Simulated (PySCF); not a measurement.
One formula, C6H9FOSi, several structures.

PySCF, B3LYP/def2-SVPD, density fitting, gas phase; each molecule at its own PBE0-D3(BJ)/def2-SVP geometry, one conformer. Singlet excitations by full TDDFT with frozen cores, triplets by Tamm–Dancoff TDDFT and ionisation energies by ΔSCF, from the lowest of the holes tried. 

Torsions of the conformers computed, which needn't be the lowest (atom-mapped SMILES):
- `[CH3:1][SiH:2]([CH3:3])[c:4]1[o:5][cH:6][cH:7][c:8]1[F:9]`: C1–Si2–C4–O5 60°
- `[CH2:1]=[CH:2][Si@@H:3]([C:4]#[C:5][CH2:6][F:7])[O:8][CH3:9]`: C1–C2–Si3–C4 119°, C2–Si3–O8–C9 -173°

The conformers of `C#C[C@@H]1COC[C@H](F)[SiH2]1`, `C#C[C@@H]1COC[C@@H](F)[SiH2]1`, `CC#C[Si@@]1(F)CCCO1`, `CC#C[Si@@H]1OCC[C@H]1F` and `CC#C[Si@@H]1OCC[C@@H]1F` aren't listed.

Reference: `C[SiH](C)c1occc1F`, with HOMO energy -6.53 eV, LUMO energy -0.54 eV, lowest singlet excitation 5.69 eV, lowest triplet excitation 3.84 eV, mean polarisability 100.5 au and vertical ionisation energy 8.59 eV.

Changes against it:

| molecule | Δ electronic energy (kcal/mol) | Δ HOMO energy (eV) | Δ LUMO energy (eV) | Δ lowest singlet excitation (eV) | Δ lowest triplet excitation (eV) | Δ mean polarisability (au) | Δ vertical ionisation energy (eV) |
| --- | --- | --- | --- | --- | --- | --- | --- |
| C#C[C@@H]1COC[C@@H](F)[SiH2]1 | +50.3 | -0.67 | +0.64 | +0.45 | +1.42 | -0.4 | +0.57 |
| CC#C[Si@@H]1OCC[C@H]1F | +5.9 | -0.96 | +0.02 | -0.06 | +0.96 | -0.3 | +0.87 |
| C=C[Si@@H](C#CCF)OC | +25.6 | -1.27 | -0.71 | -0.38 | +0.41 | +5.0 | +1.11 |
| CC#C[Si@@H]1OCC[C@@H]1F | +6.6 | -0.82 | +0.06 | -0.12 | +0.93 | +0.1 | +0.63 |

Rows whose labels were lost:

| row | Δ electronic energy (kcal/mol) | Δ HOMO energy (eV) | Δ LUMO energy (eV) | Δ lowest singlet excitation (eV) | Δ lowest triplet excitation (eV) | Δ mean polarisability (au) | Δ vertical ionisation energy (eV) |
| --- | --- | --- | --- | --- | --- | --- | --- |
| P | -46.8 | -1.08 | +0.28 | +0.17 | +1.02 | -3.3 | +0.97 |
| Q | +51.1 | -0.78 | +0.50 | +0.46 | +1.43 | -0.6 | +0.72 |

**Question.** Which row belongs to which of `C#C[C@@H]1COC[C@H](F)[SiH2]1` and `CC#C[Si@@]1(F)CCCO1`?

**Answer.** P = `CC#C[Si@@]1(F)CCCO1` and Q = `C#C[C@@H]1COC[C@H](F)[SiH2]1`. P and Q are told apart most clearly by the electronic energy (-46.8 against +51.1 kcal/mol); Q comes close to the labelled row of `C#C[C@@H]1COC[C@@H](F)[SiH2]1` in every column.

**Question.** Which row has the smallest HOMO–LUMO gap and which the largest, and does the HOMO or the LUMO shift more there?

**Answer.** Smallest, counted from the reference: `C=C[Si@@H](C#CCF)OC`, +0.56 eV (HOMO -1.27, LUMO -0.71), the larger shift being that of the HOMO. Largest: P, +1.36 eV (HOMO -1.08, LUMO +0.28), the larger shift being that of the HOMO. The gap of the reference itself lies below all of them.

Timing: 7 timed runs behind this (TDDFT B3LYP/def2-SVPD; inputs of 18 atoms) needed 4.6 to 13 min of wall time each (median 6.9 min), on one thread of various AMD EPYC and Arm Neoverse processors. The hosts were shared with other jobs.
